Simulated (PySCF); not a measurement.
Values are calculated unless marked as measured or tabulated.
**SiGe2H6ClO2**

SiGe2H6ClO2 is a small molecule (built as: Ge site whose three back bonds go to OSiH3, OGeH3, Cl), neutral, doublet. The structure, one conformer, was relaxed in the gas phase by PBE0-D3(BJ)/def2-SVP. No frequency run checks that it is a minimum.

SMILES: [SiH3][O][Ge]([Cl])[O][GeH3]

```xyz
12

Ge   -0.216   -1.650    0.304
O     0.581   -0.134    0.774
Si    0.523    0.852    2.126
O    -0.479   -1.497   -1.423
Ge   -0.028   -0.094   -2.462
Cl   -2.131   -1.702    1.359
H     0.676    0.043    3.373
H     1.654    1.816    2.015
H    -0.770    1.595    2.177
H     1.503    0.049   -2.468
H    -0.565   -0.474   -3.848
H    -0.709    1.169   -1.911
```
Atom numbers follow the order of the file, from 1.

EPR values by unrestricted B3LYP, IGLO-III on Cl O Si, def2-TZVP-core on Ge, pcH-1 on H (-core: s and p functions uncontracted, three tight s functions added).

(1) Predict g and the largest hyperfine couplings. Where does the spin sit?

(2) How do the isotropic couplings move with BHandHLYP?

## Answers

(1) g = 1.9984, 2.0033, 2.0048. The spin sits on Ge1 (64 %, bonded to 1 Cl + 2 O) by Mulliken populations.
| atom | isotope | isotropic (MHz) | dipolar, principal values (MHz) |
| --- | --- | --- | --- |
| Ge1 | 73Ge | -523.0 | -39.4, 19.1, 20.3 |
| O4 | 17O | -73.1 | -35.9, 17.5, 18.4 |
| Cl6 | 35Cl | 37.5 | -35.0, -34.4, 69.3 |
| O2 | 17O | -54.1 | -32.3, 15.9, 16.4 |
| H11 | 1H | 8.1 | -1.2, -0.6, 1.8 |
| H12 | 1H | 5.1 | -1.2, -0.6, 1.8 |

(2) Ge1 -523.0 to -552.4 MHz, O4 -73.1 to -75.7 MHz, Cl6 37.5 to 40.3 MHz, O2 -54.1 to -59.0 MHz.

Hyperfine couplings lack scalar relativity, which matters from Cu on.

The 2 runs behind this took 10 min in all, one thread each of Intel Xeon 6975P-C on a shared host, launched as `OMP_NUM_THREADS=1 python cluster_run.py task.json out`.
